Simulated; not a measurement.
Basis sets compared for [nido-7,8-C2B9H12]- (C₂H₁₂B₉⁻). Total charge -1; singlet. Geometry r2SCAN-D4/def2-SVP. The program on 4 threads of Arm Neoverse N1 on a shared host; times are rough, and most runs start from earlier orbitals.

| atom | x (Å) | y (Å) | z (Å) |
| --- | --- | --- | --- |
| C1 | -0.7925 | -1.3389 | -0.2390 |
| B2 | -0.7186 | 1.1571 | -1.0515 |
| B3 | 0.5631 | 0.3588 | 1.4252 |
| B4 | -0.8430 | 1.1714 | 0.7507 |
| B5 | -0.9806 | -0.5091 | 1.2585 |
| B6 | 1.5994 | -0.1858 | 0.0651 |
| C7 | -1.5631 | 0.0074 | -0.2551 |
| B8 | 0.5333 | -1.3346 | 0.8608 |
| B9 | 0.9181 | 0.3835 | -1.4803 |
| B10 | 0.6776 | -1.3269 | -0.9116 |
| B11 | 0.7332 | 1.4139 | -0.0318 |
| H12 | -1.4189 | -2.2352 | -0.2821 |
| H13 | -1.2597 | 2.0604 | -1.6492 |
| H14 | 1.0061 | 0.6710 | 2.5047 |
| H15 | -1.5210 | 2.0183 | 1.2796 |
| H16 | -1.7505 | -0.8891 | 2.1043 |
| H17 | 2.8065 | -0.2187 | 0.1492 |
| H18 | -2.6537 | -0.0470 | -0.3057 |
| H19 | 0.8233 | -2.2994 | 1.5271 |
| H20 | 1.6451 | 0.7800 | -2.3633 |
| H21 | 1.1359 | -2.3189 | -1.4370 |
| H22 | 1.3100 | 2.4741 | 0.0529 |
| H23 | -0.2500 | 0.2077 | -1.9715 |

```tsv
level	functions	energy (Eh)	HOMO (eV)	LUMO (eV)	wall time
PBE-D4/def2-SVPD	316	-306.6438	-1.53	2.79	16 s
PBE0-D4/def2-SVPD	316	-306.7265	-2.47	3.36	20 s
```

(1) Estimate the rows for PBE-D4/def2-TZVPD, PBE0-D4/def2-TZVPD (with forces).

Results:

(1) 
```csv
level,functions,energy (Eh),HOMO (eV),LUMO (eV),wall time
PBE-D4/def2-TZVPD,515,-306.9347,-1.51,2.40,26 s
PBE0-D4/def2-TZVPD (with forces),515,-307.0147,-2.43,2.85,69 s
```
